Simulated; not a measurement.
Program: an electronic-structure code.

Input file:

```yaml
crystal:
  periodic: [false, false, false]
  atoms:
    - { symbol: C, position_ang: [0.239538, 0.35794, 1.849604] }
    - { symbol: C, position_ang: [0.469279, 0.301411, 0.526717] }
    - { symbol: O, position_ang: [1.376413, 1.132449, -0.063678] }
    - { symbol: Si, position_ang: [-0.361673, -0.981769, -0.5813] }
    - { symbol: S, position_ang: [-0.620443, -0.04815, -2.53053] }
    - { symbol: H, position_ang: [-0.473086, -0.322017, 2.321211] }
    - { symbol: H, position_ang: [0.766649, 1.076212, 2.485742] }
    - { symbol: H, position_ang: [1.249515, 1.102598, -1.026515] }
    - { symbol: H, position_ang: [-1.638845, -1.45275, 0.018735] }
    - { symbol: H, position_ang: [0.527734, -2.137146, -0.884614] }
    - { symbol: H, position_ang: [0.389538, 0.45794, 1.849604] }
basis:
  gaussian: { orbitals: def2-SVP }
hamiltonian:
  xc: b3lyp
neb:
  order_check: false
  images: 9
  f_tol: 0.5
  max_iterations: 8
  final_atoms:
    - { symbol: C, position_ang: [0.27964032, 0.73227979, 2.55684168] }
    - { symbol: C, position_ang: [0.17746771, 0.51216657, 1.24224248] }
    - { symbol: O, position_ang: [1.03127445, 1.02970773, 0.32820488] }
    - { symbol: Si, position_ang: [-0.91672978, -2.22100584, -2.69644476] }
    - { symbol: S, position_ang: [-0.30443289, -0.15139115, -2.62387764] }
    - { symbol: H, position_ang: [-0.44296359, 0.28513394, 3.24029605] }
    - { symbol: H, position_ang: [1.07893916, 1.35545691, 2.9653229] }
    - { symbol: H, position_ang: [0.77094917, 0.73527631, -0.5574183] }
    - { symbol: H, position_ang: [-0.62770975, -0.11593421, 0.83579194] }
    - { symbol: H, position_ang: [0.5511451, -2.64384994, -2.62813635] }
    - { symbol: H, position_ang: [-1.53237791, 0.4249589, -2.64232289] }
  initial_path: idpp
```

Launched with:

```bash
$ dft run input.yaml --threads 2 --pin off --max-ram 3072MiB --backend cpu --events-out ev --progress --plain --runs-dir out
```

Task: What happens when this is run, and what is wrong with the input?

Result: The last atom was typed 0.18 Å from the first. The program accepted the input, but its numbers aren't properties of this system. The run was cut off at its time limit.

```
WARN: NEB end point (image 0): max|allowed force component| = 1.649e3 eV/Å (the criterion of neb.relax_end_points is 1.000e-1). That is over neb.f_tol: it is no minimum, so the barrier can be far off. Relax it first
NEB end point (image 10): max|allowed force component| = 1.843e-2 eV/Å (the criterion of neb.relax_end_points is 1.000e-1)
NEB iter   1: max|band force component| = 3.896e1 eV/Å  barrier→ = 0.0000 eV  barrier← = 232.9751 eV  Δτ_max = 0.2000 Å  (619 SCF iters)
NEB iter   2: max|band force component| = 5.720e0 eV/Å  barrier→ = 0.0000 eV  barrier← = 232.9751 eV  Δτ_max = 0.2000 Å  (436 SCF iters)
NEB iter   3: max|band force component| = 6.293e0 eV/Å  barrier→ = 0.0000 eV  barrier← = 232.9751 eV  Δτ_max = 0.1019 Å  (399 SCF iters)
Error: SIGTERM received: run cancelled behind 460 evaluations of the mean field
```

Run time: the B3LYP/def2-SVP path search behind this (11 atoms in its input) was stopped at its time limit after 90 s of wall time on 2 threads of Arm Neoverse V2, with a peak memory of 0.24 GiB. The host was shared, and the program was a development build.
